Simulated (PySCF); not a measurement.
Gas-phase reaction: C2HF5 + C4H6 (butadiene) = 2 CH2CHF + C2HF3

Method: PySCF energies (xtb for GFN2) plus ideal-gas RRHO corrections (1 bar). † marks an energy on the PBE0/def2-TZVP geometry and frequencies; other levels use their own. MP2 freezes the core. All species are closed-shell singlets. MP2 isn't extrapolated to the basis-set limit; its ΔH°(298 K) is 256.0 kJ in def2-SVP and 236.1 kJ in def2-TZVPP. The harmonic model lacks anharmonicity and excited electronic states, which grow with temperature; levels with a mode under 35 cm⁻¹ are left out. Internal rotation in C2HF5, C4H6 (butadiene) is treated as a harmonic vibration of one conformer, which makes the entropy rough.

```
level              ΔE electronic, kJ  ΔH°(298 K), kJ  ΔS°(298 K), J/K  ΔG°(1000 K), kJ
-----------------  -----------------  --------------  ---------------  ---------------
GFN2-xTB                         129             120              179              -55
HF/def2-TZVP†                    228             218              186               35
M06-2X/def2-TZVP†                228             218              186               35
MP2/def2-SVP†                    266             256              186               73
PBE/def2-SVP                     226             216              186               34
PBE0/def2-QZVP†                  221             211              186               27
r2SCAN/def2-TZVP†                231             221              186               37
```
ΔH° is lowest at GFN2-xTB and highest at MP2/def2-SVP†. No reference value is set beside these.
